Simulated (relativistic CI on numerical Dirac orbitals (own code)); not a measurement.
**Energy levels of Fr LXIII**

Computed by Dirac-Coulomb-Breit CI, separate exchange-only KLI orbitals for each configuration, model QED, unscaled Slater integrals (own radial code, finite nucleus).

CI space (outside the closed core [Ne]): 3s2 3p6 3d7, 3s2 3p5 3d8, 3s2 3p4 3d9, 3s 3p6 3d8, 3p6 3d9, 3s 3p5 3d9, 3s2 3p6 3d6 4s, 3s2 3p6 3d6 4p, 3s2 3p4 3d8 4s, 3s2 3p6 3d6 4d, 3s2 3p4 3d8 4p, 3s2 3p5 3d7 4s, 3s2 3p6 3d6 4f, 3s2 3p5 3d7 4p, 3s2 3p6 3d5 4s2, 3s 3p6 3d7 4s. Levels of other configurations are missing.

The lowest level is 3s2 3p6 3d7 4F_9/2, with 54 % of that term; Hund's rules for 3s2 3p6 3d7 give 4F with J = 9/2, in agreement.

```tsv
No.	Configuration	Term	J	E (Ry)	%	Next component (%)	Lifetime (s)
1	3s2 3p6 3d7	4F	9/2	0.0000	54	39 2G	
2	3s2 3p6 3d7	2P	3/2	1.1961	49	29 2D	
3	3s2 3p6 3d7	2D	5/2	1.9106	53	22 4P	3.21e-02
4	3s2 3p6 3d7	4F	7/2	10.7022	82	17 2G	2.42e-08
5	3s2 3p6 3d7	4F	9/2	11.2584	39	37 2H	4.44e-08
6	3s2 3p6 3d7	4P	3/2	11.6394	37	32 2D	2.62e-08
7	3s2 3p6 3d7	4P	5/2	11.8621	55	23 2D	4.65e-08
8	3s2 3p6 3d7	2P	1/2	11.9300	51	49 4P	3.70e-08
9	3s2 3p6 3d7	2H	11/2	12.0120	100		5.27e-07
10	3s2 3p6 3d7	2F	7/2	12.7409	60	36 2G	2.16e-07
11	3s2 3p6 3d7	2F	5/2	13.0935	58	32 2D	9.62e-08
12	3s2 3p6 3d7	2D	3/2	14.8294	89	7 2P	7.56e-08
13	3s2 3p6 3d7	4F	5/2	22.0184	68	28 2D	1.37e-08
14	3s2 3p6 3d7	4P	3/2	22.4361	37	36 4F	1.64e-08
15	3s2 3p6 3d7	2H	9/2	22.7935	56	38 2G	2.62e-08
16	3s2 3p6 3d7	4P	1/2	22.9375	51	49 2P	2.16e-08
17	3s2 3p6 3d7	2G	7/2	23.0348	47	38 2F	2.60e-08
18	3s2 3p6 3d7	2D	5/2	25.3734	65	23 2F	2.19e-08
19	3s2 3p6 3d7	2D	3/2	33.9275	50	28 4F	1.06e-08
20	3s2 3p5 3d8	4G°	11/2	42.0666	88	12 2H°	4.83e-12
21	3s2 3p5 3d8	2D°	5/2	43.1537	56	18 2F°	1.27e-12
22	3s2 3p5 3d8	2F°	7/2	43.2764	53	39 4D°	2.29e-12
23	3s2 3p5 3d8	4F°	9/2	43.8071	57	37 2G°	4.83e-13
24	3s2 3p5 3d8	2P°	1/2	44.9411	54	30 2S°	3.90e-13
25	3s2 3p5 3d8	4D°	7/2	46.1944	44	41 2F°	2.24e-13
26	3s2 3p5 3d8	2P°	3/2	46.2855	58	15 4D°	8.86e-13
27	3s2 3p5 3d8	2D°	5/2	46.4362	57	16 2F°	4.12e-13
28	3s2 3p5 3d8	2P°	3/2	47.2567	44	27 2D°	2.44e-13
29	3s2 3p5 3d8	4G°	9/2	53.4956	65	23 2G°	1.32e-12
30	3s2 3p5 3d8	4F°	7/2	54.0086	33	31 4D°	9.25e-13
```

Energies count from the lowest computed level; ° marks odd parity; lifetimes are radiative, by E1, M1, E2, M2 decay to levels of this space only; some are left blank where a channel outside the calculation adds to the decay or the decay crosses a small, uncertain gap.

The mean weight of the leading LS term, summed over parents, in these 30 levels is 57 %, and that of the leading jj configuration (from the same eigenvectors) 99 %, so jj coupling describes them better and the LS labels are nominal.

At this charge energies of transitions that change n are usually good to better than 1 %, and those within a shell (Δn = 0) to a few per cent.

LS names give the leading component of a level, which can be under half, so a name can repeat, a term be missing and a line seem to break the LS rules.

Timing: the calculation behind this took 1.4 s of wall time on one thread (processor not recorded).
